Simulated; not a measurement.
Reaction (redistribution): `O[SiH2][CH2][GeH3]` + `C=CO[Si](O)(O)O` → `O[SiH2]O[Si](O)(O)O` + `C=C[CH2][GeH3]`

Program: an electronic-structure code. Geometries: PBE0-D4/def2-TZVP. ΔE: electronic, gas phase. CCSD(T)/CBS adds triple-zeta CCSD(T) − MP2 to the extrapolated MP2 energy (def2 sets, frozen cores). DFT in def2-TZVPP. For Ge outer-core shells are correlated without core-valence functions, which leaves a few kJ/mol of doubt a bond. Scalar relativity is left out up to krypton. Each species was taken in one conformer, which may not be the lowest.

```csv
level,ΔE (eV)
r2SCAN-D4,-1.61
PBE,-1.50
HF/def2-QZVPP,-1.79
CCSD/CBS(def2),-1.73
```

Task: What does CCSD(T)/CBS give? (Estimate.)

Result: Computed: -1.70 eV. The listed levels differ from it by 0.09, 0.20, -0.09, -0.03 eV.

Largest T1 diagnostic among the species: 0.012.

In def2-TZVPP, CCSD(T) changes the Hartree–Fock value by +0.09 eV (the triples alone add +0.02 eV) and MP2 changes it by +0.03 eV. From PBE to PBE0 (25 % exact exchange), in def2-TZVPP and without D4, ΔE moves by −0.07 eV.

CCSD(T)/CBS has its own doubt, a few kJ/mol and more with outer-core shells, so smaller differences from it don't rank the levels.

Wall times of runs on species here: PBE0-D4/def2-TZVP vibrational analysis (2 runs), 1.8 to 4.9 min each. They ran on 4 threads of Intel Xeon Platinum 8488C (where recorded). Some shared hosts; development build.
